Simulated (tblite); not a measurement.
Species: C₄H₅ClFSi (doublet state).
Structure used (GFN2-xTB), in Å, numbered top down from 1:
```xyz
12
C4H5ClFSi angstrom
F      1.7903    2.1732   -0.7033
C      1.7797    0.8703   -0.5125
C      2.3866   -0.2107   -0.1556
C      0.8965   -0.3359   -0.5199
Si    -0.4172   -0.5636    0.8232
C     -2.1414   -0.2136    0.0686
Cl    -3.3746   -0.3989    1.3502
H      3.2515   -0.7380    0.1576
H      0.6732   -0.7728   -1.4944
H     -0.1899    0.2796    1.9945
H     -2.4171   -0.8973   -0.7315
H     -2.2365    0.8072   -0.3029
```

All values are computed: GFN2-xTB (tblite) harmonic vibrations without scaling, gas phase. The method is semi-empirical: single wavenumbers can be off by several per cent or more. Modes of hydrogen on silicon can be 10 to 20 % off. One conformer, not necessarily the lowest. Open shells enter through the occupations alone, without spin polarisation, and single modes of such species can be off by tens of per cent.

Harmonic wavenumbers (cm⁻¹): 26.0, 42.5, 81.8, 133.2, 193.7, 275.0, 361.0, 409.6, 492.8, 596.3, 630.4, 665.5, 678.2, 715.2, 739.5, 754.2, 908.2, 1015.6, 1053.4, 1081.8, 1176.9, 1191.3, 1274.4, 1426.2, 1925.1, 2275.6, 2926.0, 2947.4, 2992.0, 3249.5.

A = 4771, B = 668.5, C = 620.1 MHz; mass 134.983 u (most abundant isotopes); point group C1, symmetry number 1; spin multiplicity 2.

What is the zero-point energy?

Half the sum of the wavenumbers: 16119 cm⁻¹ = 192.83 kJ/mol.

What is S at 298.15 K and 1 bar for an ideal gas of classical rigid rotors and harmonic oscillators?

Translation 170.03, rotation 123.33, vibration 114.30, spin (R ln 2) 5.76: S = 413.4 J/(mol K).

And Cp and H(298.15 K) − H(0)?

Cp = 133.34 J/(mol K), of which vibrations give 100.09 (their classical limit is 30 R = 249.4); H(298.15 K) − H(0) = 26.02 kJ/mol without the zero-point energy, 16.10 from vibrations.

Blend soft modes into free rotors: weight 1/[1 + (100 cm⁻¹/ν̃)⁴] for the oscillator and the rest for a rotor with moment μB/(μ + B), μ = h/(8π²ν), B = 10⁻⁴⁴ kg m². What vibrational entropy results?

97.92 J/(mol K) in place of 114.30, which changes −T·S at 298.15 K by +4.88 kJ/mol.

Which modes carry the vibrational entropy at 298.15 K?

26.0 cm⁻¹: 25.58; 42.5 cm⁻¹: 21.50; 81.8 cm⁻¹: 16.10; 133.2 cm⁻¹: 12.13; 193.7 cm⁻¹: 9.17; 275.0 cm⁻¹: 6.55 J/(mol K); the other 24 give 23.28 together.

Hindered rotation and anharmonicity are outside this model. Other conformers, if any are populated, would add a mixing term that is left out. The structure is chiral; the term R ln 2 for an equal mix with its mirror image is left out.

Timing: the GFN2-xTB harmonic vibrations run behind this (12 atoms in its input) took 0.39 s of wall time on one thread of Arm Neoverse V1, with a peak memory of 0.18 GiB. The host was shared with other jobs.
